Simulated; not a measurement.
Consider the cleavage of the Si–P bond: `C#C[SiH2]P` + `BO` → `BO[SiH2]C#C` + PH₃.

Computed with an electronic-structure code on PBE0-D4/def2-TZVP structures; ΔE is electronic, products minus reactants. CCSD(T)/CBS is the MP2 limit (def2-TZVPP, def2-QZVPP) plus CCSD(T) − MP2 in def2-TZVPP, frozen cores. This one scheme is used for every species. Functionals use def2-TZVPP. B3LYP here is the variant with VWN-RPA as its local correlation; programs differ in this. HSE06 is defined as in plane-wave codes. One conformer a species, not always the lowest.

```json
{"level": "LDA (SPW92)", "ΔE (kJ/mol)": "-47.0", "difference from CCSD(T)/CBS": "18.3"}
{"level": "PBE-D4", "ΔE (kJ/mol)": "-43.5", "difference from CCSD(T)/CBS": "21.8"}
{"level": "revPBE-D4", "ΔE (kJ/mol)": "-43.1", "difference from CCSD(T)/CBS": "22.2"}
{"level": "BLYP-D4", "ΔE (kJ/mol)": "-61.9", "difference from CCSD(T)/CBS": "3.4"}
{"level": "r2SCAN-D4", "ΔE (kJ/mol)": "-59.2", "difference from CCSD(T)/CBS": "6.1"}
{"level": "B97M-V", "ΔE (kJ/mol)": "-62.4", "difference from CCSD(T)/CBS": "2.9"}
{"level": "PBE0-D4", "ΔE (kJ/mol)": "-49.9", "difference from CCSD(T)/CBS": "15.4"}
{"level": "B3LYP-D4", "ΔE (kJ/mol)": "-66.1", "difference from CCSD(T)/CBS": "-0.8"}
{"level": "r2SCAN0-D4", "ΔE (kJ/mol)": "-61.6", "difference from CCSD(T)/CBS": "3.7"}
{"level": "HSE06-D4", "ΔE (kJ/mol)": "-49.6", "difference from CCSD(T)/CBS": "15.7"}
{"level": "BHLYP-D4", "ΔE (kJ/mol)": "-74.9", "difference from CCSD(T)/CBS": "-9.6"}
{"level": "ωB97X-V", "ΔE (kJ/mol)": "-64.7", "difference from CCSD(T)/CBS": "0.6"}
{"level": "ωB97M-V", "ΔE (kJ/mol)": "-66.0", "difference from CCSD(T)/CBS": "-0.7"}
{"level": "B2PLYP", "ΔE (kJ/mol)": "-69.6", "difference from CCSD(T)/CBS": "-4.3"}
{"level": "PBE-QIDH", "ΔE (kJ/mol)": "-59.8", "difference from CCSD(T)/CBS": "5.5"}
{"level": "PBE", "ΔE (kJ/mol)": "-44.7", "difference from CCSD(T)/CBS": "20.6"}
{"level": "revPBE", "ΔE (kJ/mol)": "-43.7", "difference from CCSD(T)/CBS": "21.6"}
{"level": "BLYP", "ΔE (kJ/mol)": "-64.2", "difference from CCSD(T)/CBS": "1.1"}
{"level": "r2SCAN", "ΔE (kJ/mol)": "-59.4", "difference from CCSD(T)/CBS": "5.9"}
{"level": "PBE0", "ΔE (kJ/mol)": "-51.0", "difference from CCSD(T)/CBS": "14.3"}
{"level": "B3LYP", "ΔE (kJ/mol)": "-68.3", "difference from CCSD(T)/CBS": "-3.0"}
{"level": "r2SCANh", "ΔE (kJ/mol)": "-60.4", "difference from CCSD(T)/CBS": "4.9"}
{"level": "r2SCAN0", "ΔE (kJ/mol)": "-61.8", "difference from CCSD(T)/CBS": "3.5"}
{"level": "HSE06", "ΔE (kJ/mol)": "-50.7", "difference from CCSD(T)/CBS": "14.6"}
{"level": "BHLYP", "ΔE (kJ/mol)": "-77.7", "difference from CCSD(T)/CBS": "-12.4"}
{"level": "CAM-B3LYP", "ΔE (kJ/mol)": "-74.2", "difference from CCSD(T)/CBS": "-8.9"}
{"level": "LC-ωPBE", "ΔE (kJ/mol)": "-58.1", "difference from CCSD(T)/CBS": "7.2"}
{"level": "RPA@PBE/def2-TZVPP", "ΔE (kJ/mol)": "-69.6", "difference from CCSD(T)/CBS": "-4.3"}
{"level": "HF/def2-SVP", "ΔE (kJ/mol)": "-78.4", "difference from CCSD(T)/CBS": "-13.1"}
{"level": "CCSD/def2-SVP", "ΔE (kJ/mol)": "-62.1", "difference from CCSD(T)/CBS": "3.2"}
{"level": "CCSD(T)/def2-SVP", "ΔE (kJ/mol)": "-59.5", "difference from CCSD(T)/CBS": "5.8"}
{"level": "HF/def2-TZVPP", "ΔE (kJ/mol)": "-90.9", "difference from CCSD(T)/CBS": "-25.6"}
{"level": "MP2/def2-TZVPP", "ΔE (kJ/mol)": "-66.7", "difference from CCSD(T)/CBS": "-1.4"}
{"level": "SCS-MP2/def2-TZVPP", "ΔE (kJ/mol)": "-73.2", "difference from CCSD(T)/CBS": "-7.9"}
{"level": "CCSD/def2-TZVPP", "ΔE (kJ/mol)": "-70.9", "difference from CCSD(T)/CBS": "-5.6"}
{"level": "CCSD(T)/def2-TZVPP", "ΔE (kJ/mol)": "-66.9", "difference from CCSD(T)/CBS": "-1.6"}
{"level": "HF/def2-QZVPP", "ΔE (kJ/mol)": "-92.8", "difference from CCSD(T)/CBS": "-27.5"}
{"level": "MP2/def2-QZVPP", "ΔE (kJ/mol)": "-66.5", "difference from CCSD(T)/CBS": "-1.2"}
{"level": "HF/CBS(def2)", "ΔE (kJ/mol)": "-93.1", "difference from CCSD(T)/CBS": "-27.8"}
{"level": "MP2/CBS(def2)", "ΔE (kJ/mol)": "-65.1", "difference from CCSD(T)/CBS": "0.2"}
{"level": "CCSD(T)/CBS", "ΔE (kJ/mol)": "-65.3", "difference from CCSD(T)/CBS": "0"}
```

Largest T1 diagnostic among the species: 0.014.

Leaving LDA and LC-ωPBE aside and taking each functional with its dispersion term where it has one, the values spread over 31.8 kJ/mol, from BHLYP-D4 to revPBE-D4. From BLYP to BHLYP (50 % exact exchange), in def2-TZVPP and without D4, ΔE moves by −13.5 kJ/mol. At CCSD(T), def2-SVP lies +5.8 kJ/mol from the extrapolated value and def2-TZVPP −1.6 kJ/mol.

CCSD(T)/CBS has its own doubt, a few kJ/mol and more with outer-core shells, so smaller differences from it don't rank the levels.

Wall-clock times of runs on species here (4 to 10 atoms): HSE06-D4/def2-TZVPP single point, 0.86 s; PBE-D4/def2-TZVPP single point (4 runs), 0.7 to 3.5 s each; B3LYP-D4/def2-TZVPP single point (4 runs), 0.85 to 6.5 s each; wB97X-V/def2-TZVPP single point (4 runs), 2 to 10 s each; PBE0-D4/def2-TZVP relaxation (4 runs), 2.5 to 33 s each; PBE0-D4/def2-TZVP vibrational analysis (4 runs), 8.5 s to 2.7 min each. They ran on 2 threads of Arm Neoverse V1 or Intel Xeon Platinum 8488C (where recorded). Some hosts were shared with other jobs. The program was a development build.
